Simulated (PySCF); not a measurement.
C₃H₉B₃O₃, charge +1, doublet, at a GFN2-xTB geometry (a state made from the parent by changing its charge; the spin is typed, not shown lowest).

PySCF was given this input:
```python
from pyscf import gto, scf, dft

mol = gto.Mole()
mol.atom = '''
    C    -1.86921833   -2.30973507   -0.20001952
    B    -0.89781226   -1.07389565   -0.09636603
    O     0.46707948   -1.27383094    0.04116915
    B     1.29249091   -0.22209950    0.13036239
    C     2.88350992   -0.49012124    0.28816344
    O     0.86577880    1.05123225    0.09371161
    B    -0.48969592    1.30369220   -0.04280953
    C    -0.99428482    2.80118990   -0.08592043
    O    -1.27447429    0.21916510   -0.12860370
    H    -1.35306759   -3.26268703   -0.15703666
    H    -2.42127881   -2.25763040   -1.13753568
    H    -2.59061526   -2.27087706    0.61520608
    H     3.22032040   -1.01336254   -0.60324959
    H     3.03259602   -1.12420064    1.15805345
    H     3.40374293    0.45452431    0.40072714
    H    -1.70188331    2.96037468    0.72651878
    H    -0.18888059    3.52145244    0.00580456
    H    -1.51295973    2.97338817   -1.02797967
'''
mol.basis = '6-31g*'
mol.charge = 1
mol.spin = 1
mol.verbose = 4
mol.build()

mf = dft.UKS(mol)
mf.xc = 'pbe'
mf.grids.atom_grid = (99, 590)
mf.grids.prune = None
mf.kernel()
```

Q: What does this run give for the number of basis functions, total energy, Mulliken (on the basis functions themselves) charges in atom order?

A: 
```yaml
number_of_basis_functions: 144
total_energy: -419.3925 Eh
Mulliken (on the basis functions themselves) charges in atom order: C1 -0.68, B2 0.49, O3 -0.23, B4 0.46, C5 -0.65, O6 -0.23, B7 0.48, C8 -0.68, O9 -0.17, H10 0.24, H11 0.24, H12 0.24, H13 0.26, H14 0.26, H15 0.26, H16 0.24, H17 0.24, H18 0.24
```

These values belong to the state on which the SCF converged, which isn't shown to be the lowest.
